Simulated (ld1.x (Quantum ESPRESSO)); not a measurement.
Configuration tests for magnesium (Mg) (TM)

Mg, norm-conserving Troullier–Martins (Kleinman–Bylander form), made with ld1.x (Quantum ESPRESSO) 7.5 (PBE, non-relativistic). Core [He], reference 2s2 2p6 3s2 3p0. Waves: 2s (bound): rc 1.05 bohr; 2p (bound): rc 1.15 bohr; 3d channel at 0.1 Ry: rc 1.15 bohr. Local part: all-electron potential smoothed inside 0.95 bohr (lloc = -2). Core correction: a·sin(br)/r model core inside 0.80 bohr.

Occupied shells without a wave of their own: 3s. They enter only through the test configuration that unscreens the potential, and ld1.x also counts them in the model core charge.

Energies are relative to the spin-unpolarised reference configuration 2s2 2p6 3s2 3p0; without spin polarisation the order of configurations can differ from experiment.

ld1.x takes every shell without a wave as core, so the model core holds the 3s electrons as well and exchange and correlation see them twice. This cancels in the reference configuration, but the file is broken for other ones, and its errors say nothing about a proper core correction.

```tsv
valence configuration	charge	ΔE all-electron (eV)	error AE − PS (meV)
2s2 2p6 3s1 3p0	+1	7.949	-263
2s2 2p6 3s0 3p0	+2	22.950	-1149
2s2 2p6 3s1.5 3p0	+0.5	3.140	-75
2s2 2p6 3s0 3p2	0	7.149	-330
2s2 2p5 3s2 3p0	+1	58.587	+162
2s1 2p6 3s2 3p0	+1	91.161	-292
2s2 2p6 3s0 3p1	+1	12.293	-412
```

Levels in the configuration 2s2 2p5 3s2 3p0:

```csv
level,all-electron (eV),pseudo (eV)
2s,-103.735,-103.885
2p,-71.251,-70.806
3s,-14.183,-14.383
```

The calculation behind this took 1 s of wall time on one thread (processor not recorded).
